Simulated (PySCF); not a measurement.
**Telling isomers of C2H10O3Si2 apart by NMR**

Calculated, not measured (PySCF 2.14.0 with density-fitted response routines): geometry: GFN2-xTB, NMR shieldings at PBE0/pcSseg-1/GIAO. One averaged value for each set of equivalent atoms, no relativistic terms, isolated molecule, a single conformation.

Referencing at the same level of theory: ¹H, ¹³C vs TMS. Where no couplings were computed, multiplicities follow the n + 1 count of equivalent neighbours, and m marks all less simple cases (inequivalent or close neighbours, rings, F or P nearby). Shifts are as computed. Against solution values, carbons near 30 ppm lie about +3 ppm off and those near 130 ppm about +5 ppm. Of 1309 compounds with measured shifts, 239 miss one by over three times the rms of a fit or turn the order of signals round; such compounds aren't used in these exercises.

(1) Tabulate the signals of `COCO[SiH2]O[SiH3]`, `CO[SiH2]OCO[SiH3]` and their relative energies.

(2) What is the quickest way to tell COCO[SiH2]O[SiH3] from CO[SiH2]OCO[SiH3]?

Results:

(1) 
```tsv
SMILES	carbon types	δC	δH	E rel. (kcal/mol)
COCO[SiH2]O[SiH3]	1×CH2 1×CH3	93.7, 57.2	5.18 (s, 2H), 5.15 (s, 3H), 4.98 (s, 2H), 3.65 (s, 3H)	0.0
CO[SiH2]OCO[SiH3]	1×CH2 1×CH3	84.2, 50.4	5.36 (s, 2H), 4.93 (s, 2H), 4.89 (s, 3H), 3.86 (s, 3H)	15.3
```

Energies are electronic energies at PBE0/pcSseg-1 on these geometries, without zero-point or thermal terms, each for the one conformer computed, which needn't be the lowest.

(2) Both give the same number of carbon signals, with the same numbers of each carbon type, so the positions decide. The first has an sp3 carbon bearing two oxygens (CH2) at 93.7 ppm, the second an sp3 carbon bearing two oxygens (CH2) at 84.2 ppm.

Run times: of two timed runs behind this (PBE0/pcSseg-1 NMR shielding; inputs of 17 atoms), the shorter took 51 s of wall time and the longer 63 s, on one thread of AMD EPYC or Arm Neoverse N1. The hosts were shared, so the times are rough.
